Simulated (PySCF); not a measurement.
PySCF input (PW6B95/def2-TZVPD):

```python
from pyscf import gto, scf, dft

mol = gto.M(
    atom='''
    Al   -0.00000000   -0.00000000   -0.53575021
    O    -0.00000000   -0.00000000   -2.24291911
    Cl    0.00000000    0.00000000    1.46518269
    ''',
    basis='def2-tzvpd',
    charge=1,
    spin=1,
    symmetry='C2v',
    verbose=4,
)

mf = dft.UKS(mol, xc='pw6b95').density_fit(auxbasis='def2-universal-jkfit')
mf.grids.level = 3
mf.conv_tol = 1e-9
mf.max_cycle = 100
mf.max_memory = 1500
mf.kernel()
if not mf.converged:
    mf = mf.newton()
    mf.kernel(mf.make_rdm1())
mf.analyze()
```

Output:

```
PySCF version 2.14.0

[INPUT] verbose = 4
[INPUT] num. atoms = 3
[INPUT] num. electrons = 37
[INPUT] charge = 1
[INPUT] spin (= nelec alpha-beta = 2S) = 1
[INPUT] symmetry C2v subgroup None
[INPUT] Mole.unit = angstrom
[INPUT] Symbol           X                Y                Z      unit          X                Y                Z       unit  Magmom
[INPUT]  1 Al     0.000000000000   0.000000000000  -0.535750210000 AA    0.000000000000   0.000000000000  -1.012421168078 Bohr   0.0
[INPUT]  2 O      0.000000000000   0.000000000000  -2.242919110000 AA    0.000000000000   0.000000000000  -4.238502837453 Bohr   0.0
[INPUT]  3 Cl     0.000000000000   0.000000000000   1.465182690000 AA    0.000000000000   0.000000000000   2.768794006554 Bohr   0.0

nuclear repulsion = 110.092408938945
point group symmetry = Coov, use subgroup C2v
symmetry origin: [0.00000000e+00 0.00000000e+00 5.96755637e-09]
symmetry axis x: [1. 0. 0.]
symmetry axis y: [0. 1. 0.]
symmetry axis z: [0. 0. 1.]
num. orbitals of irrep A1 = 57
num. orbitals of irrep A2 = 12
num. orbitals of irrep B1 = 30
num. orbitals of irrep B2 = 30
number of shells = 45
number of NR pGTOs = 196
number of NR cGTOs = 129
basis = def2-tzvpd
ecp = {}

******** <class 'pyscf.df.df_jk.DFSymAdaptedUKS'> ********
method = DFSymAdaptedUKS
initial guess = minao
damping factor = 0
level_shift factor = 0
DIIS = <class 'pyscf.scf.diis.CDIIS'>
diis_start_cycle = 1
diis_space = 8
diis_damp = 0
SCF conv_tol = 1e-09
SCF conv_tol_grad = None
SCF max_cycles = 100
direct_scf = False
number electrons alpha = 19  beta = 18
XC library pyscf.dft.libxc version 7.1.2
    S. Lehtola, C. Steigemann, M. J. T. Oliveira, and M. A. L. Marques,  SoftwareX 7, 1–5 (2018)
XC functionals = pw6b95
    Y. Zhao and D. G. Truhlar,  J. Phys. Chem. A 109, 5656 (2005)
radial grids:
    Treutler-Ahlrichs [JCP 102, 346 (1995); DOI:10.1063/1.469408] (M4) radial grids

becke partition: Becke, JCP 88, 2547 (1988); DOI:10.1063/1.454033
pruning grids: <function nwchem_prune>
grids dens level: 3
symmetrized grids: C2v
atomic radii adjust function: <function treutler_atomic_radii_adjust>
small_rho_cutoff = 0
Freeze 0 electrons in irreps []
    37 free electrons in irreps A1 A2 B1 B2
Set gradient conv threshold to 3.16228e-05
[...]
beta  HOMO (B1) = -0.596598818685429  LUMO (B2) = -0.436272877599812
  HOMO = -0.596598818685  LUMO = -0.4362728776  gap/eV = 4.36269
Extra cycle  E= -778.261651908153  delta_E= -5.74e-11  |g|= 1.33e-05  |ddm|= 2.42e-05
converged SCF energy = -778.261651908153  <S^2> = 0.75380778  2S+1 = 2.0038042
**** SCF Summaries ****
Total Energy =                        -778.261651908152544
Nuclear Repulsion Energy =             110.092408938945482
One-electron Energy =                -1285.877807962040379
Two-electron Energy =                  397.523747114942410
Two-electron Coulomb Energy =          453.492162385236213
DFT Exchange-Correlation Energy =      -55.968415270293825
HOMO-LUMO gap [eV] =                     4.362691071900497
Wave-function symmetry = B2
alpha occupancy for each irrep:     A1   A2   B1   B2
                                    11    0    4    4
beta  occupancy for each irrep:     A1   A2   B1   B2
                                    11    0    4    3
**** MO energy ****
alpha MO #1 (A1 #1), energy= -102.184505770844 occ= 1
alpha MO #2 (A1 #2), energy= -56.6772241564106 occ= 1
alpha MO #3 (A1 #3), energy= -19.6185950175711 occ= 1
alpha MO #4 (A1 #4), energy= -9.82410512916927 occ= 1
alpha MO #5 (A1 #5), energy= -7.55496651609485 occ= 1
alpha MO #6 (B2 #1), energy= -7.55051820043274 occ= 1
alpha MO #7 (B1 #1), energy= -7.55025141046825 occ= 1
alpha MO #8 (A1 #6), energy= -4.56204892712217 occ= 1
alpha MO #9 (B2 #2), energy= -3.0957458380678 occ= 1
alpha MO #10 (B1 #2), energy= -3.0941258203249 occ= 1
alpha MO #11 (A1 #7), energy= -3.08630860074256 occ= 1
alpha MO #12 (A1 #8), energy= -1.27027155928932 occ= 1
alpha MO #13 (A1 #9), energy= -1.09885755632056 occ= 1
alpha MO #14 (A1 #10), energy= -0.70565777070879 occ= 1
alpha MO #15 (B2 #3), energy= -0.696720951033356 occ= 1
alpha MO #16 (A1 #11), energy= -0.659242415764922 occ= 1
alpha MO #17 (B1 #3), energy= -0.631696764217395 occ= 1
alpha MO #18 (B2 #4), energy= -0.604344877576018 occ= 1
alpha MO #19 (B1 #4), energy= -0.602692864186057 occ= 1
alpha MO #20 (A1 #12), energy= -0.339985897613737 occ= 0
alpha MO #21 (B2 #5), energy= -0.265815791198975 occ= 0
alpha MO #22 (B1 #5), energy= -0.258222416036537 occ= 0
alpha MO #23 (A1 #13), energy= -0.126948907487291 occ= 0
alpha MO #24 (A1 #14), energy= -0.113750473637046 occ= 0
alpha MO #25 (A2 #1), energy= -0.112936206119568 occ= 0
alpha MO #26 (A1 #15), energy= -0.111792798827345 occ= 0
alpha MO #27 (B2 #6), energy= -0.0882741117808905 occ= 0
alpha MO #28 (B1 #6), energy= -0.0870607402678107 occ= 0
alpha MO #29 (A1 #16), energy= -0.0680949426982238 occ= 0
alpha MO #30 (B2 #7), energy= -0.0553083927239886 occ= 0
alpha MO #31 (B1 #7), energy= -0.0505890129827353 occ= 0
alpha MO #32 (A1 #17), energy= -0.0158295914517121 occ= 0
alpha MO #33 (A1 #18), energy= 0.00987758864406725 occ= 0
alpha MO #34 (B2 #8), energy= 0.0105239883401147 occ= 0
alpha MO #35 (B1 #8), energy= 0.0158140558927773 occ= 0
alpha MO #36 (A2 #2), energy= 0.0179538848337171 occ= 0
alpha MO #37 (A1 #19), energy= 0.0180185030491158 occ= 0
alpha MO #38 (A2 #3), energy= 0.0515285109907024 occ= 0
alpha MO #39 (A1 #20), energy= 0.0516827946480711 occ= 0
alpha MO #40 (B2 #9), energy= 0.0586964800787104 occ= 0
alpha MO #41 (A1 #21), energy= 0.0596997624671381 occ= 0
alpha MO #42 (B1 #9), energy= 0.059956834903133 occ= 0
alpha MO #43 (B2 #10), energy= 0.0743024872585814 occ= 0
alpha MO #44 (B1 #10), energy= 0.0782303726293527 occ= 0
alpha MO #45 (A1 #22), energy= 0.0783473823676404 occ= 0
alpha MO #46 (A1 #23), energy= 0.125581257376971 occ= 0
alpha MO #47 (A1 #24), energy= 0.154762237795322 occ= 0
alpha MO #48 (B2 #11), energy= 0.172227900110345 occ= 0
alpha MO #49 (B1 #11), energy= 0.176351294629416 occ= 0
alpha MO #50 (A2 #4), energy= 0.237886404429229 occ= 0
alpha MO #51 (A1 #25), energy= 0.238018513001472 occ= 0
alpha MO #52 (A1 #26), energy= 0.277516424459612 occ= 0
alpha MO #53 (A1 #27), energy= 0.321285077150177 occ= 0
alpha MO #54 (B2 #12), energy= 0.335407275290615 occ= 0
alpha MO #55 (B1 #12), energy= 0.344010533815201 occ= 0
alpha MO #56 (A1 #28), energy= 0.357699719514334 occ= 0
alpha MO #57 (B2 #13), energy= 0.381701025493394 occ= 0
alpha MO #58 (A2 #5), energy= 0.383574789939887 occ= 0
alpha MO #59 (A1 #29), energy= 0.383602117016896 occ= 0
alpha MO #60 (B1 #13), energy= 0.387186772433569 occ= 0
alpha MO #61 (B2 #14), energy= 0.41701408009642 occ= 0
alpha MO #62 (B1 #14), energy= 0.420402552926475 occ= 0
alpha MO #63 (A1 #30), energy= 0.445036262220853 occ= 0
alpha MO #64 (B1 #15), energy= 0.496551905124889 occ= 0
alpha MO #65 (B2 #15), energy= 0.496554481504223 occ= 0
alpha MO #66 (A2 #6), energy= 0.539250217205659 occ= 0
alpha MO #67 (A1 #31), energy= 0.53931423891742 occ= 0
alpha MO #68 (B2 #16), energy= 0.600752600477916 occ= 0
alpha MO #69 (A1 #32), energy= 0.603003405961283 occ= 0
alpha MO #70 (B1 #16), energy= 0.609135917076477 occ= 0
alpha MO #71 (A2 #7), energy= 0.634886867616852 occ= 0
alpha MO #72 (A1 #33), energy= 0.634977547878754 occ= 0
alpha MO #73 (B2 #17), energy= 0.687170404085155 occ= 0
alpha MO #74 (B1 #17), energy= 0.701728733387704 occ= 0
alpha MO #75 (A1 #34), energy= 0.703494507300339 occ= 0
alpha MO #76 (A1 #35), energy= 0.742927701033249 occ= 0
alpha MO #77 (B2 #18), energy= 0.85157215964224 occ= 0
alpha MO #78 (B1 #18), energy= 0.860070320732067 occ= 0
alpha MO #79 (A1 #36), energy= 0.860598754546551 occ= 0
alpha MO #80 (A1 #37), energy= 0.978008340228733 occ= 0
alpha MO #81 (A1 #38), energy= 1.17047168283482 occ= 0
alpha MO #82 (A2 #8), energy= 1.45632158805838 occ= 0
alpha MO #83 (A1 #39), energy= 1.45641765278098 occ= 0
alpha MO #84 (B2 #19), energy= 1.62026623026904 occ= 0
alpha MO #85 (B1 #19), energy= 1.63973711351576 occ= 0
alpha MO #86 (A1 #40), energy= 1.69597764080942 occ= 0
alpha MO #87 (A2 #9), energy= 1.69598211508286 occ= 0
alpha MO #88 (B2 #20), energy= 1.7367394716162 occ= 0
alpha MO #89 (B1 #20), energy= 1.73757431650905 occ= 0
alpha MO #90 (B2 #21), energy= 1.76959314690951 occ= 0
alpha MO #91 (B1 #21), energy= 1.78523519144717 occ= 0
alpha MO #92 (A1 #41), energy= 1.8030444087999 occ= 0
alpha MO #93 (B2 #22), energy= 1.84165254062367 occ= 0
alpha MO #94 (B1 #22), energy= 1.84165255017654 occ= 0
alpha MO #95 (A1 #42), energy= 1.90782004761568 occ= 0
alpha MO #96 (A2 #10), energy= 1.9149564105864 occ= 0
alpha MO #97 (A1 #43), energy= 1.9153488001815 occ= 0
alpha MO #98 (B2 #23), energy= 2.12174082421914 occ= 0
alpha MO #99 (B1 #23), energy= 2.12440039991448 occ= 0
alpha MO #100 (A1 #44), energy= 2.14654307217507 occ= 0
alpha MO #101 (B2 #24), energy= 2.41522197115805 occ= 0
alpha MO #102 (B1 #24), energy= 2.4269412488659 occ= 0
[...]
```
